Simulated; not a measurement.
Np LXXXI, 13 electrons, occupied as [Ne] 3s2 3p1.

Method: Dirac Kohn-Sham, LB94 model potential, spin-unpolarised, spherical densities, finite nucleus; open shells fill j = l - 1/2 first; Fermi nuclear charge, rms radius 5.7436 fm; computed with a radial shooting solver on a logarithmic mesh with Libxc functionals.

Energy parts (hartree):
part                   energy
kinetic            26189.7124
electron-nucleus  -47387.8554
Hartree             1413.7732
(The LB94 potential has no energy functional, so no total or exchange-correlation energy is given.)

Orbitals (lengths in bohr, moments of r in powers of bohr; r(max) is where P^2 peaks):
[
 {"orbital": "1s1/2", "occ.": "2", "eigenvalue (hartree)": "-4668.966", "r(max)": "0.007964"},
 {"orbital": "2s1/2", "occ.": "2", "eigenvalue (hartree)": "-1100.534", "r(max)": "0.04747"},
 {"orbital": "2p1/2", "occ.": "2", "eigenvalue (hartree)": "-1076.733", "r(max)": "0.03366"},
 {"orbital": "2p3/2", "occ.": "4", "eigenvalue (hartree)": "-923.5999", "r(max)": "0.04262"},
 {"orbital": "3s1/2", "occ.": "2", "eigenvalue (hartree)": "-448.1117", "r(max)": "0.1287"},
 {"orbital": "3p1/2", "occ.": "1", "eigenvalue (hartree)": "-439.7270", "r(max)": "0.1181"},
 {"orbital": "3p3/2", "occ.": "0", "eigenvalue (hartree)": "-397.5111", "r(max)": "0.1337"}
]

The highest occupied level is 3p1/2 at -11965.6 eV. For comparison, the ionisation energy in NIST's Atomic Spectra Database is 11930 eV (theoretical). In exact Kohn-Sham theory the highest level is minus the ionisation energy; the functional's error, spin-orbit coupling or QED terms that a run lacks, the filling of open shells and the uncertainty of a tabulated value can all part the two. The electron density at the nucleus is 6.728e+06 e/bohr^3.

Beside tabulated values, note that spin-unpolarised runs miss the spin-polarisation part of the exchange energy of open shells.

Cost: the calculation behind this took 0.11 s of wall time on one thread (processor not recorded).
